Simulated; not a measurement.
Gas-phase electronic energies from the program, PBE0-D4/def2-TZVP geometries. CCSD(T)/CBS adds triple-zeta CCSD(T) − MP2 to the extrapolated MP2 energy (def2 sets, frozen cores). This one scheme is used for every species. DFT in def2-TZVPP. One conformer a species, not always the lowest.

Consider the formal exchange of groups at the Si–O bond: `O[SiH]([SiH3])Cl` + `BC` → `CB[SiH]([SiH3])Cl` + H₂O.

| species | PBE0 energy (Eh) |
| --- | --- |
| `O[SiH]([SiH3])Cl` | -1117.09954 |
| `BC` | -65.86804 |
| `CB[SiH]([SiH3])Cl` | -1106.55092 |
| H₂O | -76.38081 |

Problem. Work out ΔE.

Solution. ΔE = (-1106.55092) + (-76.38081) − (-1117.09954) − (-65.86804) = 0.03585 Eh = +0.98 eV. CCSD(T)/CBS gives +1.05 eV.

Largest T1 diagnostic among the species: 0.012.

From PBE to PBE0 (25 % exact exchange), in def2-TZVPP and without D4, ΔE moves by +0.06 eV. In def2-TZVPP, CCSD(T) changes the Hartree–Fock value by −0.31 eV (the triples alone add −0.04 eV) and MP2 changes it by −0.24 eV.

Wall times of runs on species here (3 to 13 atoms): PBE0-D4/def2-TZVPP single point (4 runs), 0.2 to 6 s each; CCSD(T)/def2-TZVPP single point (4 runs), 0.3 s to 4.5 min each. They ran on 2 to 4 threads of Arm Neoverse V1 (where recorded). Some hosts were shared, and the program was a development build.
